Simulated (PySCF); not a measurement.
Calculation: B3LYP-D3(BJ)/def2-TZVP // BP86-D3(BJ)/def2-SVP (PySCF). Gas-phase values, no solvent. One relaxed conformer stands for a flexible species; it need not be the lowest. B3LYP has the VWN-RPA correlation part, as in Gaussian. 

Reference species: [W(OH)3(CH3)3] (neutral, multiplicity 1).

| Quantity | Value |
|---|---|
| HOMO–LUMO gap | 5.29 eV |
| mean distance from the central atom to its bonded neighbours | 2.059 Å |
| coordination number | 6 |
| LUMO | -2.08 eV |

Changed species: [W(OH)5(CH3)] (1 of 6 OH replaced by CH3; the reference has 3 of 6 OH replaced by CH3).

**Question.** Give the shifts of the HOMO–LUMO gap, mean distance from the central atom to its bonded neighbours, coordination number and LUMO.

**Answer.** the HOMO–LUMO gap decreases by 0.19 eV, to 5.10 eV; the mean distance from the central atom to its bonded neighbours falls by 0.078 Å, to 1.981 Å; the coordination number is nearly the same; the LUMO drops by 0.62 eV, to -2.70 eV.
